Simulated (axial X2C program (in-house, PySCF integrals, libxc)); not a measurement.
**Low determinants of TsC at the PBE0 level, two-component**

Calculated with an in-house all-electron X2C program for linear molecules (integrals from PySCF). Two-component (2c) means X2C with spin–orbit coupling and atomic mean-field two-electron Coulomb and Gaunt terms. Basis: Ts dyall-cv3z [14s16p11d8f1g], C dyall-v3z [7s6p2d1f] (cores contracted in-house); Gaussian nuclei, density fitting, unrestricted open shells. Masses: Ts 294 u (mass number), C 12.000 u.

Search at 2.337 Å (vertical energies from the lowest determinant):

```csv
ΔE (eV),state,electrons beyond evenly filled partner blocks,"electrons in ±ω = 1/2, 3/2, 5/2, 7/2"
0.00,Ω = 1/2,ω = 1/2,67 36 16 4
0.55,Ω = 3/2,ω = 3/2,66 37 16 4
1.15,Ω = 5/2,"ω = -1/2, 2 × ω = 3/2",67 36 16 4
1.46,Ω = 1/2,"2 × ω = -1/2, ω = 3/2",66 37 16 4
2.17,Ω = 3/2,ω = 3/2,68 35 16 4
2.36,Ω = 5/2,"2 × ω = 1/2, ω = 3/2",66 37 16 4
2.39,Ω = 7/2,"ω = 1/2, 2 × ω = 3/2",67 36 16 4
```

Lowest determinant, Ω = 1/2 (⟨Sz⟩ = -0.49, ⟨Lz⟩ = 0.99 at PBE0): Re = 2.332 Å, ωe = 482.1 cm⁻¹.

The determinant in row 2 of the search, Ω = 3/2 (⟨Sz⟩ = 0.97, ⟨Lz⟩ = 0.53 at PBE0), was followed along the bond at PBE0; measured from the minimum of the lowest determinant it gives:

Te = 0.533 eV (4297 cm⁻¹), Re = 2.406 Å, ωe = 408.6 cm⁻¹.

Compare the bond of the determinant in row 2 with that of the lowest one.

At PBE0 its Re is 0.074 Å longer and its force constant, which goes as ωe², is 0.72 times that of the lowest determinant. T0 ≈ Te + Δωe/2 = 4297 + (-37) = 4260 cm⁻¹.

The search compares states at one distance, so a state with another bond length can lie lower; it is not exhaustive and yields mostly the lowest determinant of each block pattern, so other components and higher states of one pattern are missing. These are energies of single determinants, not of spin-adapted states; PBE0 term energies can be off by some tenths of an eV, and the functional has no current term.

Time and hardware: 3 timed runs behind this (inputs of 2 atoms) needed 22 s to 1.8 min of wall time each, on one thread of Arm Neoverse N1. The hosts were shared with other jobs.
